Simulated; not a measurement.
Reactions of B₂ClH₃ (`BBCl`).

Computed with an electronic-structure code on PBE0-D4/def2-TZVP structures; ΔE is electronic, products minus reactants. CCSD(T)/CBS is the MP2 limit (def2-TZVPP, def2-QZVPP) plus CCSD(T) − MP2 in def2-TZVPP, frozen cores. This one scheme is used for every species. Functionals use def2-TZVPP. For Br, Ge, Se outer-core shells are correlated without core-valence functions, which leaves a few kJ/mol of doubt a bond. Scalar relativity is left out up to krypton. Each species was taken in one conformer, which may not be the lowest.

| reaction | B2PLYP (kJ/mol) | CCSD(T)/CBS(def2) (kJ/mol) |
| --- | --- | --- |
| `BBCl` + `O[CH2][GeH3]` → `BO[CH2][GeH3]` + `BCl` | -167 | -162 |
| `BBCl` + `[SiH3][GeH2][Cl]` → `[SiH3][GeH]([Cl])[BH]Cl` + BH₃ | 0 | -7 |
| `BBCl` + `OC[SiH2]Br` → `BOC[SiH2]Br` + `BCl` | -163 | -159 |
| `BBCl` + `N=CCF` → `BC(=N)CF` + `BCl` | -4 | -3 |
| `BBCl` + H₂ → `BB` + HCl | 68 | 71 |
| `BBCl` + `C[SeH]` → `C[Se]BCl` + BH₃ | -88 | -92 |
| `BBCl` + `O=[C](O)[GeH3]` → `BO[C](=O)[GeH3]` + `BCl` | -121 | -120 |
| `BBCl` + `N=C[SiH2]O` → `BB[SiH](O)C=N` + HCl | 97 | 92 |
| `BBCl` + `CBF` → `CB(F)BCl` + BH₃ | 23 | 20 |
| `BBCl` + `OB[SiH2][AlH2]` → `BOB[SiH2][AlH2]` + `BCl` | -131 | -125 |

Largest T1 diagnostic: 0.017, for `BOB[SiH2][AlH2]`.

Wall-clock times of runs on species here: PBE0-D4/def2-TZVP vibrational analysis (20 runs), 0.15 s to 3.4 min each. They ran on 2 to 4 threads of various AMD EPYC and Arm Neoverse processors (where recorded). Some shared hosts; development build.
